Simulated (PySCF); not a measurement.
Compound: C₆H₁₉BN₂Si.
SMILES: `CB(C)CN(C)[SiH2]N(C)C`

Jobs on this species (29 atoms, 88 electrons) with PySCF (density fitting). Hardware of each: an Arm Neoverse V1 with one thread, on a shared host. Other jobs ran on the host; a repeat could differ by tens of per cent or more. Peak memory is the resident size of the whole Python process, interpreter and libraries included.

Question: Rank these jobs by wall time, shortest first.
A. PBE0-D3(BJ)/def2-SVP, grid level 1; geometry optimisation from a GFN2-xTB start shaken at random; 239 basis functions
B. HF/pcSseg-1; shieldings; 272 basis functions
C. PBE0/pcSseg-1; shieldings, charges and field gradients; 272 basis functions

Answer: B (43 s), C (75 s), A (7.0 min).

All jobs:

| level and settings | work | basis functions | SCF cycles | wall time | peak memory |
| --- | --- | --- | --- | --- | --- |
| HF/pcSseg-1 | shieldings | 272 | 10 | 43 s | 1.3 GiB |
| PBE0/pcSseg-1 | shieldings, charges and field gradients | 272 | 12 | 75 s | 1.4 GiB |
| PBE0-D3(BJ)/def2-SVP, grid level 1 | geometry optimisation from a GFN2-xTB start shaken at random | 239 | 71 | 7.0 min | 1.1 GiB |

Q: What do all jobs in the table cost together?

A: About 9.0 min; the longest takes about 78 % of that, and about 9.8 times as long as the shortest.
